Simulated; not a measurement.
## Nudged elastic band run: CH5BN2

input.yaml

```yaml
crystal:
  periodic: [false, false, false]
  atoms:
    - { symbol: C, position_ang: [-1.741508, 0.190066, 0.414254] }
    - { symbol: "N", position_ang: [-0.71928, -0.512607, 0.168126] }
    - { symbol: B, position_ang: [0.551345, 0.189675, -0.052695] }
    - { symbol: "N", position_ang: [1.645983, -0.56178, -0.461676] }
    - { symbol: H, position_ang: [-2.71593, -0.28282, 0.582234] }
    - { symbol: H, position_ang: [-1.730355, 1.289845, 0.475007] }
    - { symbol: H, position_ang: [0.669603, 1.376439, 0.104597] }
    - { symbol: H, position_ang: [2.557971, -0.174744, -0.648092] }
    - { symbol: H, position_ang: [1.570671, -1.560475, -0.598756] }
basis:
  gaussian: { orbitals: "6-31G*" }
hamiltonian:
  xc: cam_b3lyp
  dispersion: d4
neb:
  order_check: false
  images: 7
  f_tol: 0.05
  max_iterations: 29
  final_atoms:
    - { symbol: C, position_ang: [-1.74106779, 0.18996811, 0.41923346] }
    - { symbol: "N", position_ang: [-0.73485217, -0.50787003, 0.10275367] }
    - { symbol: B, position_ang: [0.54199618, 0.19268765, -0.08836537] }
    - { symbol: "N", position_ang: [1.64970355, -0.56302694, -0.45210292] }
    - { symbol: H, position_ang: [-2.7190872, -0.27981276, 0.57362141] }
    - { symbol: H, position_ang: [-1.71201879, 1.28242553, 0.55891044] }
    - { symbol: H, position_ang: [0.65524077, 1.38114116, 0.05833937] }
    - { symbol: H, position_ang: [1.58007264, -1.56330236, -0.58114876] }
    - { symbol: H, position_ang: [2.5685128, -0.17861135, -0.6082423] }
  initial_path:
    images:
      - { positions_ang: [[-1.741508, 0.190066, 0.414254], [-0.71928, -0.512607, 0.168126], [0.551345, 0.189675, -0.052695], [1.645983, -0.56178, -0.461676], [-2.71593, -0.28282, 0.582234], [-1.730355, 1.289845, 0.475007], [0.669603, 1.376439, 0.104597], [2.557971, -0.174744, -0.648092], [1.570671, -1.560475, -0.598756]] }
      - { positions_ang: [[-1.75482468, 0.19411519, 0.39956468], [-0.74663347, -0.48408698, 0.10152924], [0.55118447, 0.17944073, -0.04258978], [1.69068176, -0.58661255, -0.48315471], [-2.74478942, -0.25764158, 0.49544024], [-1.73093634, 1.27882017, 0.55945989], [0.70632735, 1.33215616, 0.20310049], [2.40396501, -0.22529078, -0.87442178], [1.71352532, -1.47730134, -0.37592927]] }
      - { positions_ang: [[-1.76814136, 0.19816437, 0.38487537], [-0.77398693, -0.45556697, 0.03493249], [0.55102394, 0.16920645, -0.03248457], [1.73538052, -0.61144511, -0.50463343], [-2.77364884, -0.23246316, 0.40864648], [-1.73151768, 1.26779533, 0.64391278], [0.74305169, 1.28787332, 0.30160399], [2.24995902, -0.27583756, -1.10075155], [1.85637964, -1.39412767, -0.15310255]] }
      - { positions_ang: [[-1.78145804, 0.20221356, 0.37018605], [-0.8013404, -0.42704695, -0.03166427], [0.55086341, 0.15897218, -0.02237935], [1.78007928, -0.63627766, -0.52611214], [-2.80250826, -0.20728475, 0.32185271], [-1.73209901, 1.2567705, 0.72836566], [0.77977604, 1.24359047, 0.40010748], [2.09595303, -0.32638434, -1.32708133], [1.99923395, -1.31095401, 0.06972418]] }
      - { positions_ang: [[-1.79477472, 0.20626275, 0.35549673], [-0.82869386, -0.39852694, -0.09826102], [0.55070289, 0.14873791, -0.01227414], [1.82477803, -0.66111021, -0.54759086], [-2.83136768, -0.18210633, 0.23505895], [-1.73268035, 1.24574566, 0.81281855], [0.81650039, 1.19930763, 0.49861098], [1.94194703, -0.37693112, -1.55341111], [2.14208827, -1.22778034, 0.29255091]] }
      - { positions_ang: [[-1.78134799, 0.20218909, 0.37143091], [-0.80523344, -0.42586271, -0.04800735], [0.54852621, 0.15972534, -0.03129695], [1.78100941, -0.6365894, -0.52371887], [-2.80329756, -0.20653294, 0.31969957], [-1.72751496, 1.25491563, 0.74934152], [0.77618548, 1.24476601, 0.38854308], [1.85147844, -0.67352393, -1.31034552], [2.2486944, -0.9654881, 0.0673526]] }
      - { positions_ang: [[-1.76792125, 0.19811543, 0.38736509], [-0.78177301, -0.45319849, 0.00224632], [0.54634953, 0.17071278, -0.05031975], [1.73724079, -0.61206858, -0.49984689], [-2.77522744, -0.23095954, 0.40434018], [-1.72234957, 1.26408559, 0.6858645], [0.73587058, 1.2902244, 0.27847518], [1.76100984, -0.97011674, -1.06727993], [2.35530054, -0.70319585, -0.1578457]] }
      - { positions_ang: [[-1.75449452, 0.19404177, 0.40329927], [-0.75831259, -0.48053426, 0.05249999], [0.54417286, 0.18170021, -0.06934256], [1.69347217, -0.58754776, -0.4759749], [-2.74715732, -0.25538615, 0.4889808], [-1.71718418, 1.27325556, 0.62238747], [0.69555567, 1.33568278, 0.16840728], [1.67054124, -1.26670955, -0.82421435], [2.46190667, -0.4409036, -0.383044]] }
      - { positions_ang: [[-1.74106779, 0.18996811, 0.41923346], [-0.73485217, -0.50787003, 0.10275367], [0.54199618, 0.19268765, -0.08836537], [1.64970355, -0.56302694, -0.45210292], [-2.7190872, -0.27981276, 0.57362141], [-1.71201879, 1.28242553, 0.55891044], [0.65524077, 1.38114116, 0.05833937], [1.58007264, -1.56330236, -0.58114876], [2.5685128, -0.17861135, -0.6082423]] }
```

Command:

```bash
$ dft run input.yaml --threads 1 --pin off --max-ram 2048MiB --backend cpu --events-out ev --progress --plain --runs-dir out
```

Output, in part (warnings, iteration lines):

```
NEB end point (image 0): max|allowed force component| = 9.820e-3 eV/Å (the criterion of neb.relax_end_points is 1.000e-2)
NEB end point (image 8): max|allowed force component| = 1.386e-2 eV/Å (the criterion of neb.relax_end_points is 1.000e-2)
NEB iter   1: max|band force component| = 4.387e1 eV/Å  barrier→ = 11.2811 eV  barrier← = 11.2814 eV  Δτ_max = 0.1833 Å  (240 SCF iters)
NEB iter   2: max|band force component| = 2.427e1 eV/Å  barrier→ = 6.0605 eV  barrier← = 6.0608 eV  Δτ_max = 0.1962 Å  (233 SCF iters)
NEB iter   3: max|band force component| = 9.064e0 eV/Å  barrier→ = 2.3247 eV  barrier← = 2.3249 eV  Δτ_max = 0.1564 Å  (232 SCF iters)
NEB iter   4: max|band force component| = 4.172e0 eV/Å  barrier→ = 1.6416 eV  barrier← = 1.6418 eV  Δτ_max = 0.1810 Å  (229 SCF iters)
NEB iter   5: max|band force component| = 1.605e0 eV/Å  barrier→ = 1.4197 eV  barrier← = 1.4200 eV  Δτ_max = 0.0743 Å  (218 SCF iters)
NEB iter   6: max|band force component| = 1.010e0 eV/Å  barrier→ = 1.3544 eV  barrier← = 1.3547 eV  Δτ_max = 0.1416 Å  (203 SCF iters)
NEB iter   7: max|band force component| = 6.731e-1 eV/Å  barrier→ = 1.2745 eV  barrier← = 1.2748 eV  Δτ_max = 0.0390 Å  (217 SCF iters)
NEB iter   8: max|band force component| = 3.537e-1 eV/Å  barrier→ = 1.2464 eV  barrier← = 1.2466 eV  CI = image 4  Δτ_max = 0.0530 Å  (200 SCF iters)
NEB iter   9: max|band force component| = 1.433e-1 eV/Å  barrier→ = 1.2418 eV  barrier← = 1.2420 eV  CI = image 4  Δτ_max = 0.0619 Å  (201 SCF iters)
NEB iter  10: max|band force component| = 1.774e-1 eV/Å  barrier→ = 1.2413 eV  barrier← = 1.2415 eV  CI = image 4  Δτ_max = 0.0310 Å  (199 SCF iters)
NEB iter  11: max|band force component| = 3.107e-1 eV/Å  barrier→ = 1.2410 eV  barrier← = 1.2412 eV  CI = image 4  Δτ_max = 0.0155 Å  (200 SCF iters)
NEB iter  12: max|band force component| = 1.847e-1 eV/Å  barrier→ = 1.2389 eV  barrier← = 1.2392 eV  CI = image 4  Δτ_max = 0.0155 Å  (201 SCF iters)
NEB iter  13: max|band force component| = 1.772e-1 eV/Å  barrier→ = 1.2369 eV  barrier← = 1.2371 eV  CI = image 4  Δτ_max = 0.0155 Å  (204 SCF iters)
NEB iter  14: max|band force component| = 1.665e-1 eV/Å  barrier→ = 1.2347 eV  barrier← = 1.2350 eV  CI = image 4  Δτ_max = 0.0155 Å  (197 SCF iters)
NEB iter  15: max|band force component| = 1.553e-1 eV/Å  barrier→ = 1.2325 eV  barrier← = 1.2328 eV  CI = image 4  Δτ_max = 0.0310 Å  (199 SCF iters)
NEB iter  16: max|band force component| = 1.384e-1 eV/Å  barrier→ = 1.2280 eV  barrier← = 1.2283 eV  CI = image 4  Δτ_max = 0.0619 Å  (201 SCF iters)
NEB iter  17: max|band force component| = 1.816e-1 eV/Å  barrier→ = 1.2185 eV  barrier← = 1.2187 eV  CI = image 4  Δτ_max = 0.0619 Å  (206 SCF iters)
NEB iter  18: max|band force component| = 2.427e-1 eV/Å  barrier→ = 1.2076 eV  barrier← = 1.2079 eV  CI = image 4  Δτ_max = 0.0619 Å  (203 SCF iters)
NEB iter  19: max|band force component| = 3.152e-1 eV/Å  barrier→ = 1.1955 eV  barrier← = 1.1958 eV  CI = image 4  Δτ_max = 0.1237 Å  (199 SCF iters)
NEB iter  20: max|band force component| = 4.570e-1 eV/Å  barrier→ = 1.1652 eV  barrier← = 1.1655 eV  CI = image 4  Δτ_max = 0.0619 Å  (216 SCF iters)
NEB iter  21: max|band force component| = 5.032e-1 eV/Å  barrier→ = 1.1484 eV  barrier← = 1.1486 eV  CI = image 4  Δτ_max = 0.0619 Å  (198 SCF iters)
NEB iter  22: max|band force component| = 5.378e-1 eV/Å  barrier→ = 1.1273 eV  barrier← = 1.1275 eV  CI = image 4  Δτ_max = 0.1236 Å  (202 SCF iters)
NEB iter  23: max|band force component| = 6.025e-1 eV/Å  barrier→ = 1.0794 eV  barrier← = 1.0796 eV  CI = image 4  Δτ_max = 0.1991 Å  (215 SCF iters)
NEB iter  24: max|band force component| = 8.237e-1 eV/Å  barrier→ = 0.9875 eV  barrier← = 0.9877 eV  CI = image 4  Δτ_max = 0.1987 Å  (219 SCF iters)
NEB iter  25: max|band force component| = 9.952e-1 eV/Å  barrier→ = 0.8948 eV  barrier← = 0.8950 eV  CI = image 4  Δτ_max = 0.1977 Å  (213 SCF iters)
NEB iter  26: max|band force component| = 9.562e-1 eV/Å  barrier→ = 0.8076 eV  barrier← = 0.8078 eV  CI = image 4  Δτ_max = 0.1831 Å  (214 SCF iters)
NEB iter  27: max|band force component| = 6.560e-1 eV/Å  barrier→ = 0.7503 eV  barrier← = 0.7505 eV  CI = image 4  Δτ_max = 0.1930 Å  (205 SCF iters)
NEB iter  28: max|band force component| = 1.540e0 eV/Å  barrier→ = 0.7194 eV  barrier← = 0.7196 eV  CI = image 4  Δτ_max = 0.1004 Å  (207 SCF iters)
NEB iter  29: max|band force component| = 1.469e0 eV/Å  barrier→ = 0.7561 eV  barrier← = 0.7563 eV  CI = image 4  Δτ_max = 0.1004 Å  (212 SCF iters)
Error: NEB band did not converge after 29 iterations: max|band force component| = 1.47e0 eV/Å (threshold 5.0e-2); raise `neb.max_iterations` in a new run, which can start from the last band evaluated (`neb.initial_path`, with `crystal.atoms` and `neb.final_atoms` set to its first and last images), …
```

The run ended unconverged. The band didn't meet its force threshold, so its energies are provisional: the largest band force was still 1.47 eV/Å, and over the last iterations the top moved between 0.72 and 0.76 eV. Inner images lie below an end point, which means an intermediate or an end that isn't the lowest structure nearby.

Final band (atoms are numbered from 1 in the order of the input):

```tsv
image	path coordinate (Å)	energy (kcal/mol)	height of N4 over the plane of its neighbours (Å)
0	0.00	0.0	0.00
1	1.16	0.4	-0.05
2	2.32	-1.8	-0.05
3	3.47	5.7	-0.18
4	4.63	17.4	-0.39
5	5.80	2.4	-0.07
6	6.98	0.8	0.14
7	8.15	-0.1	0.02
8	9.32	0.0	0.00
```

Time of the run: 25 min on 1 CPU thread of a shared host.
